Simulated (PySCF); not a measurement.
# How the electrostatic solvation energy scales with the dielectric constant

System: C2H8FNSi (SMILES CN(C)[SiH2]F), singlet, geometry from GFN2-xTB. Level: B3LYP/6-31G (PySCF). Sums are taken with unrounded values, so a last digit can differ.

IEF-PCM at a fixed geometry gives E(solvent) - E(gas) = -3.54 kcal/mol in acetonitrile (ε = 35.688). Other solvents: methanol (ε = 32.613), 2-propanol (ε = 19.264), tetrahydrofuran (ε = 7.4257).

Question: Estimate the other solvents by scaling with f(ε) = (ε - 1)/(2ε + 1) (Onsager, for a dipole).

Answer: f = 0.4793 for acetonitrile; each estimate is -3.54 × f(ε)/0.4793.
| solvent | f(ε) | estimate (kcal/mol) | IEF-PCM run (kcal/mol) |
|---|---|---|---|
| methanol | 0.4774 | -3.52 | -3.52 |
| 2-propanol | 0.4621 | -3.41 | -3.40 |
| tetrahydrofuran | 0.4054 | -2.99 | -2.95 |
The scaling leaves out higher multipoles, the cavity's shape and the solute's polarisation. Cavity and dispersion terms are in neither column.
